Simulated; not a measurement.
```yaml
crystal:
  periodic: [false, false, false]
  atoms:
    - {symbol: W, position_ang: [-0.000089, 0.000866, -0.000151]}
    - {symbol: N, position_ang: [-0.008111, -0.003114, 2.228729]}
    - {symbol: C, position_ang: [1.078193, 0.382477, 2.941628]}
    - {symbol: C, position_ang: [1.111092, 0.393120, 4.332349]}
    - {symbol: C, position_ang: [-0.017927, -0.009216, 5.049049]}
    - {symbol: C, position_ang: [-1.141923, -0.408432, 4.322748]}
    - {symbol: C, position_ang: [-1.099344, -0.391714, 2.932341]}
    - {symbol: H, position_ang: [1.945812, 0.691470, 2.354478]}
    - {symbol: H, position_ang: [2.023580, 0.717484, 4.838311]}
    - {symbol: H, position_ang: [-0.021683, -0.011595, 6.142142]}
    - {symbol: H, position_ang: [-2.058053, -0.734641, 4.820896]}
    - {symbol: H, position_ang: [-1.963042, -0.697848, 2.337910]}
    - {symbol: N, position_ang: [0.008143, 0.003709, -2.228956]}
    - {symbol: C, position_ang: [-0.383037, 1.091071, -2.937201]}
    - {symbol: C, position_ang: [-0.392010, 1.130563, -4.327762]}
    - {symbol: C, position_ang: [0.018199, 0.007479, -5.049293]}
    - {symbol: C, position_ang: [0.423288, -1.117549, -4.327819]}
    - {symbol: C, position_ang: [0.404406, -1.081766, -2.937270]}
    - {symbol: H, position_ang: [-0.698107, 1.953971, -2.346364]}
    - {symbol: H, position_ang: [-0.721187, 2.043487, -4.829805]}
    - {symbol: H, position_ang: [0.022143, 0.008908, -6.142385]}
    - {symbol: H, position_ang: [0.755833, -2.029208, -4.829954]}
    - {symbol: H, position_ang: [0.714976, -1.946348, -2.346410]}
    - {symbol: C, position_ang: [1.923411, 0.635381, -0.261981]}
    - {symbol: O, position_ang: [2.987883, 0.986825, -0.564851]}
    - {symbol: C, position_ang: [-1.921528, -0.633108, -0.278345]}
    - {symbol: O, position_ang: [-2.984274, -0.982334, -0.589878]}
    - {symbol: C, position_ang: [-0.635606, 1.922488, 0.271573]}
    - {symbol: O, position_ang: [-0.987557, 2.985404, 0.579402]}
    - {symbol: C, position_ang: [0.633443, -1.922054, 0.269599]}
    - {symbol: O, position_ang: [0.983085, -2.985757, 0.577290]}
basis:
  gaussian: {orbitals: def2-SVP, final_grid: {core_spheres: 5, valence_spheres: 4, degree: 11}}
hamiltonian: {xc: {name: r2SCAN}}
scf: {lower_state_search: off}
```

```sh
$ dft run in.yaml --threads 2 --pin off --events-out ev --progress --plain --max-ram 20480MiB --backend cuda --devices 0, --max-vram 18GiB
```

Shortened log:

```
Functional definition: r2SCAN
4015 factors; their error is unknown
mean field evaluation 1: about -27628.4422 eV, gradient 8.4e1 eV
mean field evaluation 2: about -27615.7858 eV, gradient 1.2e2 eV
mean field evaluation 4: about -27643.3152 eV, gradient 3.0e1 eV
mean field evaluation 8: about -27645.4159 eV, gradient 3.2e-1 eV
mean field evaluation 16: about -27645.4034 eV, gradient 7.5e-2 eV
mean field -27645.40336429 eV, -1015.9498349102 hartree, gradient 9.1e-6 eV, S^2 0.000000; 0 other end points of the search recorded, 0 dependent functions left out
reference -27645.40338045 eV, -1015.9498355040 hartree; 77, 77 occupied and 285, 285 virtual orbitals, 4015 factors
Total energy: -27645.40338045 eV, -1015.9498355040 hartree
Checks for a lower state left out: stability, starts, cluster_reference, orbital_swaps, neighbouring_geometries, increment
```

It took 3 s on 2 threads of AMD EPYC 7R13 on a shared host and a share (18 GiB) of an NVIDIA H100 80GB HBM3.

In the def2 sets W takes a core potential; there is no spin–orbit coupling. The restricted singlet is unstable towards broken spin symmetry in Hartree–Fock (as tested in another run); at RKS r2SCAN/def2-SVP this wasn't settled.
